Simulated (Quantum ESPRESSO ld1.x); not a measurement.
Input (ld1.x (Quantum ESPRESSO 7.5)):

```
 &input
    atom='Ge',
    iswitch=1,
    rel=2,
    dft='REVPBE',
    config='[Ar] 3d10 4s2 4p1',
    cau_fact=13703.6,
    rel_dist='average',
    verbosity='high',
    lsmall=.true.,
    prefix='ld1',
    max_out_wfc=37,
    file_charge='ld1.rho',
 /
```

Command: `OMP_NUM_THREADS=1 ld1.x < ld1.in > ld1.out`

It prints (banner and zero overlaps left out):

```
     Program LD1 v.7.5 starts

     --------------------------- All-electron run ----------------------------

     dirac relativistic calculation

     atomic number is 32.00
     dft =REVPBE   lsd =0 sic =0 latt =0  beta=0.20 tr2=1.0E-14
     Exchange-correlation= REVPBE
                           (   1   4   4   4   0   0   0)
     mesh =2009 r(mesh) =  99.31177 a.u. xmin = -8.00 dx = 0.00800
     1 Ry =  13.60569312 eV, c = ************

     n l j   nl                  e(Ry)          e(Ha)          e(eV)
     Spin orbit split results
     1 0 0.5 1S 1( 2.00)    -794.735732121    -397.367866060 -10812.9304851
     2 0 0.5 2S 1( 2.00)     -98.943050054     -49.471525027  -1346.1887757
     2 1 0.5 2P 1( 2.00)     -88.143119760     -44.071559880  -1199.2482384
     2 1 1.5 2P 1( 4.00)     -88.142892801     -44.071446400  -1199.2451504
     3 0 0.5 3S 1( 2.00)     -12.642754519      -6.321377259   -172.0134382
     3 1 0.5 3P 1( 2.00)      -9.067746933      -4.533873466   -123.3729821
     3 1 1.5 3P 1( 4.00)      -9.067716723      -4.533858362   -123.3725711
     3 2 1.5 3D 1( 4.00)      -2.872698377      -1.436349188    -39.0850525
     3 2 2.5 3D 1( 6.00)      -2.872694028      -1.436347014    -39.0849934
     4 0 0.5 4S 1( 2.00)      -1.425524747      -0.712762374    -19.3952523
     4 1 0.5 4P 1( 0.33)      -0.823303731      -0.411651866    -11.2016179
     4 1 1.5 4P 1( 0.67)      -0.823302012      -0.411651006    -11.2015945
     Averaged results
     1 0     1S 1( 2.00)    -794.735732121    -397.367866060 -10812.9304851
     2 0     2S 1( 2.00)     -98.943050054     -49.471525027  -1346.1887757
     2 1     2P 1( 6.00)     -88.142968454     -44.071484227  -1199.2461797
     3 0     3S 1( 2.00)     -12.642754519      -6.321377259   -172.0134382
     3 1     3P 1( 6.00)      -9.067726793      -4.533863397   -123.3727081
     3 2     3D 1(10.00)      -2.872695768      -1.436347884    -39.0850171
     4 0     4S 1( 2.00)      -1.425524747      -0.712762374    -19.3952523
     4 1     4P 1( 1.00)      -0.823302585      -0.411651292    -11.2016023

     final scf error:  6.3E-15 reached in  25 iterations

     Etot =   -4153.038348 Ry,   -2076.519174 Ha,  -56504.965288 eV

     Ekin =    4150.387926 Ry,    2075.193963 Ha,   56468.904464 eV
     Encl =   -9917.943324 Ry,   -4958.971662 Ha, -134940.493272 eV
     Eh   =    1771.642809 Ry,     885.821405 Ha,   24104.428386 eV
     Exc  =    -157.125760 Ry,     -78.562880 Ha,   -2137.804866 eV

     normalization and overlap integrals

     s(1S/1S) =  1.000000  <r> =   0.0479  <r2> =    0.0031  r(max) =   0.0315
     LC norm =  0.99999868 + SC norm =  0.00000132 =  1.00000000
     s(2S/2S) =  1.000000  <r> =   0.2138  <r2> =    0.0539  r(max) =   0.1802
     LC norm =  0.99999975 + SC norm =  0.00000025 =  1.00000000
     s(2P/2P) =  1.000000  <r> =   0.1853  <r2> =    0.0420  r(max) =   0.1429
     LC norm =  0.99999975 + SC norm =  0.00000025 =  1.00000000
     s(2P/2P) =  1.000000  <r> =   0.1853  <r2> =    0.0420  r(max) =   0.1429
     LC norm =  0.99999975 + SC norm =  0.00000025 =  1.00000000
     s(3S/3S) =  1.000000  <r> =   0.6349  <r2> =    0.4648  r(max) =   0.5523
     LC norm =  0.99999994 + SC norm =  0.00000006 =  1.00000000
     s(3P/3P) =  1.000000  <r> =   0.6516  <r2> =    0.4996  r(max) =   0.5479
     LC norm =  0.99999995 + SC norm =  0.00000005 =  1.00000000
     s(3P/3P) =  1.000000  <r> =   0.6516  <r2> =    0.4996  r(max) =   0.5479
     LC norm =  0.99999995 + SC norm =  0.00000005 =  1.00000000
     s(3D/3D) =  1.000000  <r> =   0.7308  <r2> =    0.6833  r(max) =   0.5017
     LC norm =  0.99999996 + SC norm =  0.00000004 =  1.00000000
     s(3D/3D) =  1.000000  <r> =   0.7308  <r2> =    0.6833  r(max) =   0.5017
     LC norm =  0.99999996 + SC norm =  0.00000004 =  1.00000000
     s(4S/4S) =  1.000000  <r> =   2.0638  <r2> =    4.8784  r(max) =   1.7476
     LC norm =  0.99999999 + SC norm =  0.00000001 =  1.00000000
     s(4P/4P) =  1.000000  <r> =   2.5665  <r2> =    7.6545  r(max) =   2.1007
     LC norm =  1.00000000 + SC norm =  0.00000000 =  1.00000000
     s(4P/4P) =  1.000000  <r> =   2.5665  <r2> =    7.6545  r(max) =   2.1007
     LC norm =  1.00000000 + SC norm =  0.00000000 =  1.00000000

     LC charge = 30.99999447 + SC charge =  0.00000553 = 31.00000000

     ------------------------ End of All-electron run ------------------------
```

Run on one thread of a shared host, so times are rough (Intel(R) Xeon(R) Processor @ 2.60GHz): 0.59 s of CPU time, 0.61 s wall, 25 iterations on 2009 mesh points.
